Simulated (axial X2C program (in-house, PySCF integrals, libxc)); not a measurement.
## Worked dissociation energy of LvO⁺: B97-3, without spin–orbit coupling

All values were computed with an axial X2C code built on PySCF integrals. Spin-free means the one-electron spin-free X2C Hamiltonian; the speed of light was multiplied by 4, so these are model numbers, not those of the real molecule. Basis: Lv dyall-v2z [10s12p10d6f], O dyall-v2z [5s5p1d] (cores contracted in-house); Gaussian nuclei, density fitting, unrestricted open shells. Masses: Lv 293 u (mass number), O 15.995 u.

Molecular state: M_S = 1/2, Λ = 1 (beyond evenly filled blocks: π+α).

- E(Lv+) (2M_S = 3, M_L = 0): -44800.066285 hartree
- E(O) (2M_S = 2, M_L = 0): -75.074317 hartree
- E(LvO⁺) at Re: -44875.228724 hartree
- ωe: 784.9 cm⁻¹

Problem. Work out De and D0.

Solution. De = -44800.066285 + (-75.074317) − (-44875.228724) = 0.08812 hartree = 2.398 eV. The zero-point energy is ωe/2 = 392 cm⁻¹ = 0.049 eV, so D0 = 2.349 eV.

The state is a single determinant with fixed occupations, the lowest that a limited PBE0 search found. Dissociation energies refer to the lowest single-determinant-based atoms at the same level and basis. The functionals have no current-density term, which raises determinants with orbital currents, atoms included. The determinant is spin-polarised beyond a pure state at some levels (its spin-free form has ⟨S²⟩ too high), which makes Re and μ there less reliable. Spin-free De lacks the spin–orbit lowering of the heavy p-block atom, a tenth of an eV or more for 4p and 5p, up to an eV for 6p and one to two eV for 7p atoms, less what an open-shell molecule gains itself.

Each atomic determinant is the lowest at this level and need not be a pure term. Totals compare only within one Hamiltonian and basis.

The calculation behind this (2 atoms in its input) took 7 s (wall time) on one thread of Arm Neoverse V1. The host was shared with other jobs, which can slow a run.
